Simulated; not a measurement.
Reaction (homolysis of the Ga–H bond): `C[N](C)[GaH2]` → `C[N](C)[GaH]`• + H•

Computed with an electronic-structure code on PBE0-D4/def2-TZVP structures; ΔE is electronic, products minus reactants. CCSD(T)/CBS is the MP2 limit (def2-TZVPP, def2-QZVPP) plus CCSD(T) − MP2 in def2-TZVPP, frozen cores. This one scheme is used for every species, atoms too. Functionals use def2-TZVPP. Open shells (•) are unrestricted, without spin–orbit coupling. Bonds to Ga are less sure, by a few kJ/mol each and by 10 to 20 or more in all where they break to atoms, as the def2 sets lack core-valence functions. Scalar relativity is left out up to krypton.

`C[N](C)[GaH2]`:

Z-matrix (Å, degrees):
```
C
N 1 1.440
H 1 1.092 2 110.8
H 1 1.100 2 111.5 3 120.2
H 1 1.100 2 111.5 3 -120.2
C 2 1.440 1 112.9 3 180.0
Ga 2 1.820 1 123.6 3 -0.0
H 6 1.092 2 110.8 1 180.0
H 6 1.100 2 111.6 1 59.8
H 6 1.100 2 111.6 1 -59.8
H 7 1.561 2 116.1 1 -180.0
H 7 1.561 2 116.1 1 0.0
```

`C[N](C)[GaH]`•:

Z-matrix (Å, degrees):
```
C
N 1 1.441
H 1 1.092 2 110.8
H 1 1.100 2 111.5 3 120.1
H 1 1.100 2 111.5 3 -120.1
C 2 1.439 1 113.1 3 -180.0
Ga 2 1.834 1 122.7 3 0.0
H 6 1.100 2 111.6 1 -59.9
H 6 1.100 2 111.6 1 59.9
H 6 1.092 2 110.8 1 -180.0
H 7 1.596 2 115.6 1 -0.0
```

```tsv
species	ωB97X-V energy (Eh)
`C[N](C)[GaH2]`	-2060.45678
`C[N](C)[GaH]`•	-2059.81648
H•	-0.50049
```

Question: Work out ΔE.

Answer: ΔE = (-2059.81648) + (-0.50049) − (-2060.45678) = 0.13981 Eh = +367.1 kJ/mol. CCSD(T)/CBS gives +372.4 kJ/mol.

Largest T1 diagnostic among the species: 0.016.

The D4 term adds +3.1 kJ/mol with B3LYP and +1.7 kJ/mol with PBE0; it sums over pairs of atoms, weighted by their polarisabilities, and B3LYP, whose exchange is more repulsive, gets the larger term. From PBE to PBE0 (25 % exact exchange), in def2-TZVPP and without D4, ΔE moves by +3.8 kJ/mol.

B3LYP here is the variant with VWN-RPA as its local correlation; programs differ in this.

Wall-clock times of runs on species here (11 to 12 atoms): PBE0-D4/def2-TZVPP single point (2 runs), 3.2 to 13 s each on 2 to 4 threads; PBE0-D4/def2-TZVP relaxation (2 runs), 21 to 25 s each on 2 to 4 threads, plus one NVIDIA H100 GPU for one of the runs; MP2/def2-QZVPP single point, 23 s on one NVIDIA H100 GPU, with 2 threads; PBE0-D4/def2-TZVP vibrational analysis, 2.8 min on 4 threads. They ran on AMD EPYC 7R13 or Arm Neoverse V1. The hosts and some GPUs were shared, and the program was a development build.
